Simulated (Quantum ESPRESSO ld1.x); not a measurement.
The radium ion Ra2+, configuration [Xe] 4f14 5d10 6s1 6p6 6d1 (not the ground configuration). All-electron calculation, scalar-relativistic Kohn-Sham, exchange-only LDA, spin-polarised, spherical densities, point nucleus; open shells are filled with parallel spins first. Program: ld1.x of Quantum ESPRESSO 7.5.

Normalised radial functions P(r) = r R(r), r in bohr:

```
   r/bohr * 6s up (the largest magnitude, 0.937, reaches the edge; | marks zero)
0.0006639                             |*
 0.000907                             |*
 0.001239                             | *
 0.001693                             | *
 0.002313                             |  *
  0.00316                             |  *
 0.004282                             |  *
  0.00585                             |  *
 0.007992                             |  *
  0.01092                             | *
  0.01492                             |*
  0.02021                            *|
  0.02762                         *   |
  0.03773                        *    |
  0.05154                         *   |
  0.07042                             |*
   0.0962                             |     *
   0.1304                             |      *
   0.1781                            *|
   0.2433                    *        |
   0.3324                       *     |
   0.4541                             |       *
   0.6204                             |              *
   0.8409                             |*
    1.149         *                   |
    1.569  *                          |
    2.144           *                 |
    2.929                      *      |
    4.001                            *|
    5.423                             *
    7.409                             *
    10.12                             *
```

6s up: eigenvalue -49.929 eV, 5 radial nodes at r = 0.0166, 0.0678, 0.174, 0.387, 0.856 bohr, <r> = 1.65 bohr, 90 % of the charge inside 2.34 bohr.

Timing: the run behind this took 1.6 s of wall time on one thread (processor not recorded).
